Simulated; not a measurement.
Reaction (redistribution): `COB[SiH2][SiH3]` + `[SiH3][SiH2][GeH2][SiH2][SiH3]` → `[SiH3][SiH2][SiH2][GeH2][SiH2][SiH3]` + `COB[SiH3]`

Calculated with an electronic-structure code (gas phase, PBE0-D4/def2-TZVP geometries, no zero-point term in ΔE). CBS: MP2 limit from def2 TZ/QZ plus the TZ coupled-cluster correction, frozen cores. Functionals use def2-TZVPP. For Ge outer-core shells are correlated without core-valence functions, which leaves a few kJ/mol of doubt a bond. Scalar relativity is left out up to krypton. Each species was taken in one conformer, which may not be the lowest.

```
             level  ΔE (kcal/mol)
         r2SCAN-D4           -0.1
               PBE            0.8
    MP2/def2-TZVPP           -0.7
   CCSD/def2-TZVPP           -0.2
CCSD(T)/def2-TZVPP           -0.5
    MP2/def2-QZVPP           -0.8
SCS-MP2/def2-QZVPP           -0.4
     MP2/CBS(def2)           -0.9
```

(1) What does CCSD(T)/CBS give? (Best estimate.)

Largest T1 diagnostic among the species: 0.015.

## Answers

(1) The program gave: -0.7 kcal/mol. The listed levels differ from it by 0.6, 1.5, 0.0, 0.5, 0.2, -0.1, 0.3, -0.2 kcal/mol.

In def2-TZVPP, CCSD(T) changes the Hartree–Fock value by −1.9 kcal/mol (the triples alone add −0.3 kcal/mol) and MP2 changes it by −2.0 kcal/mol. The D4 term adds −2.1 kcal/mol with B3LYP and −1.3 kcal/mol with PBE0; it sums over pairs of atoms, weighted by their polarisabilities, and B3LYP, whose exchange is more repulsive, gets the larger term.

B3LYP here is the variant with VWN-RPA as its local correlation; programs differ in this.

CCSD(T)/CBS has its own doubt, a few kJ/mol and more with outer-core shells, so smaller differences from it don't rank the levels.

Wall-clock times of runs on species here (11 to 20 atoms): PBE0-D4/def2-TZVPP single point (4 runs), 1.9 to 4.1 s each on 2 to 4 threads, plus one NVIDIA H100 GPU for 2 of the runs; PBE0-D4/def2-TZVP vibrational analysis, 2 min on 2 threads. They ran on Arm Neoverse V2 or Intel Xeon Platinum 8488C (where recorded). Some hosts and some GPUs were shared, and the program was a development build.
